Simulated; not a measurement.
Harmonic frequencies (cm⁻¹) at PBE0-D4/def2-TZVP from the program: 50, 63, 70, 95, 113, 160, 202, 254, 322, 381, 429, 536, 564, 613, 739, 785, 811, 834, 871, 882, 902, 905, 915, 918, 926, 951, 958, 2144, 2182, 2185, 2193, 2206, 2215, 2217, 2223, 3919.

Each molecule was computed in one conformer, which needn't be the lowest.

Q: Which molecule is it?
A. `C=C/C(Cl)=N/[SiH3]`
B. `N=C1CC1F`
C. `C/C=C/CCl`
D. `O[SiH2]B([SiH3])[SiH3]`

A: D.

Wall times of runs on species here: PBE0-D4/def2-TZVP vibrational analysis (4 runs), 2.4 to 4.7 min each. They ran on 2 to 4 threads of Arm Neoverse V1 or Arm Neoverse V2. Shared hosts; development build.
